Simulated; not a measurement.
Values are calculated unless marked as measured or tabulated.
All-electron atom: Th I in [Rn] 6d2 7s2. Level of theory: scalar-relativistic Kohn-Sham, LDA (Slater exchange, Perdew-Wang correlation), spin-polarised, spherical densities, point nucleus; open shells are filled with parallel spins first (spin-orbit coupling, left out, can overturn this in heavy ions); hard spherical wall at 3.5 bohr (a radial shooting solver on a logarithmic mesh with Libxc functionals).

Local quantities along the radius. ELF = 1/(1 + alpha^2) is the electron localisation function; alpha = (tau - tau_W)/tau_unif compares the Pauli kinetic energy density with that of the uniform gas (summed over spins); r v_xc is r times the local exchange-correlation potential of spin up (hartree bohr); 4 pi r^2 rho is in e/bohr. tau is taken from the large components.

r (bohr),ELF,alpha,r v_xc,4 pi r^2 rho
0.001119,1.000,0.02215,-0.1253,22.99
0.001469,0.999,0.02546,-0.1540,32.48
0.001944,0.999,0.03054,-0.1890,45.39
0.002572,0.999,0.03847,-0.2298,61.65
0.003403,0.997,0.05157,-0.2760,80.70
0.004466,0.995,0.07387,-0.3248,100.1
0.005909,0.986,0.1175,-0.3763,117.5
0.007819,0.958,0.2087,-0.4250,127.8
0.01026,0.860,0.4033,-0.4657,127.9
0.01358,0.600,0.8172,-0.5004,119.6
0.01797,0.359,1.336,-0.5404,113.6
0.02358,0.379,1.281,-0.6093,123.7
0.0312,0.608,0.8028,-0.7174,152.3
0.04129,0.743,0.5879,-0.8256,174.9
0.05463,0.626,0.7722,-0.8885,164.0
0.0717,0.369,1.306,-0.9256,140.4
0.09487,0.472,1.058,-1.042,150.4
0.1255,0.703,0.6505,-1.188,167.8
0.1648,0.538,0.9262,-1.205,132.0
0.218,0.312,1.485,-1.216,101.1
0.2884,0.651,0.7322,-1.411,118.6
0.3786,0.671,0.7004,-1.456,97.84
0.501,0.347,1.371,-1.304,51.47
0.6628,0.510,0.9799,-1.301,37.26
0.877,0.610,0.8000,-1.301,27.25
1.151,0.387,1.259,-1.188,15.14
1.523,0.424,1.166,-1.161,9.635
2.015,0.480,1.040,-1.212,7.184
2.645,0.714,0.6331,-1.153,4.323

On this mesh the ELF has minima near r = 0.021, 0.083, 0.22, 0.57, 1.3 bohr, which separate the shells, and maxima near 0.041 (0.74), 0.13 (0.70), 0.33 (0.72), 0.76 (0.63), 2.6 (0.71).

The calculation behind this took 0.36 s of wall time on one thread of Intel Xeon Platinum 8375C. The host was shared with other jobs, which can slow a run.
